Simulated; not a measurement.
Initial-state core-level shifts of neutral mendelevium when its valence configuration changes from [Rn] 5f13 7s2. All-electron calculation, Dirac Kohn-Sham, PBE, spin-unpolarised, spherical densities, point nucleus; open shells fill j = l - 1/2 first. Program: a radial shooting solver on a logarithmic mesh with Libxc functionals. Shifts are changes of the shell-averaged eigenvalues in eV (positive: less bound).

valence,2s,2p,3p,4p
5f12.5 7s2 7p0.5,-3.801,-3.794,-3.938,-3.937
5f12 7s2 7p1,-7.774,-7.760,-8.069,-8.059
5f12 6d1 7s2,-5.507,-5.493,-5.827,-5.814
5f14 7p1,+3.712,+3.702,+3.949,+3.962
5f13.5 7p1.5,+0.766,+0.760,+0.909,+0.909
5f13 6d2,-0.065,-0.064,-0.075,-0.071
5f13 6d0.5 7s1.5,+0.030,+0.030,+0.026,+0.027
5f11 6d2 7p2,-13.266,-13.233,-13.986,-13.937

Run times: 9 timed runs behind this needed 0.31 to 0.57 s of wall time each (median 0.33 s), on one thread (processor not recorded).
